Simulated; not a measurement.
Cu(py)(CF3) (C6H5CuF3N), relaxed as a singlet with RKS PBE-D4/def2-SVP, starting from the GFN2-xTB geometry. Force threshold 0.03 eV/Å.

The restricted singlet is unstable towards broken spin symmetry in Hartree–Fock (as tested in another run); at PBE-D4/def2-SVP this wasn't settled. The relaxation made no stability test and no search for a lower SCF solution.

Start:

```xyz
16

Cu    0.004    0.421    1.755
N    -0.002   -0.032   -0.119
C    -0.174   -1.296   -0.520
C    -0.189   -1.660   -1.854
C    -0.020   -0.682   -2.822
C     0.159    0.629   -2.407
C     0.162    0.912   -1.053
H    -0.304   -2.038    0.255
H    -0.332   -2.694   -2.125
H    -0.026   -0.934   -3.871
H     0.296    1.425   -3.121
H     0.301    1.924   -0.703
C     0.025    0.897    3.705
F    -1.203    1.189    4.274
F     0.779    2.009    4.046
F     0.524   -0.071    4.560
```

```csv
step,energy (eV),largest force component (eV/Å),SCF passes
1,-60543.5173,0.991,24
2,-60543.6696,0.336,22
3,-60543.6835,0.052,24
4,-60543.6838,0.021,24
```

Force components are those of the run's own axes.

End:

```xyz
16

Cu    0.009    0.430    1.786
N    -0.003   -0.021   -0.080
C    -0.178   -1.304   -0.482
C    -0.191   -1.671   -1.831
C    -0.019   -0.679   -2.808
C     0.162    0.648   -2.393
C     0.164    0.936   -1.025
H    -0.310   -2.051    0.315
H    -0.337   -2.726   -2.106
H    -0.024   -0.937   -3.878
H     0.302    1.462   -3.120
H     0.302    1.965   -0.657
C     0.026    0.888    3.665
F    -1.220    1.168    4.183
F     0.788    1.999    3.957
F     0.530   -0.107    4.475
```

By distances, no bond broke or formed. The bond that changes most is Cu1–C13, from 2.01 to 1.93 Å (atoms count from 1).

No frequencies were taken in this run, so the end may be a saddle point.

Run time 7.5 s (2 threads of AMD EPYC 7R13 on a shared host and a share (18 GiB) of an NVIDIA H100 80GB HBM3), peak host memory 0.88 GiB.
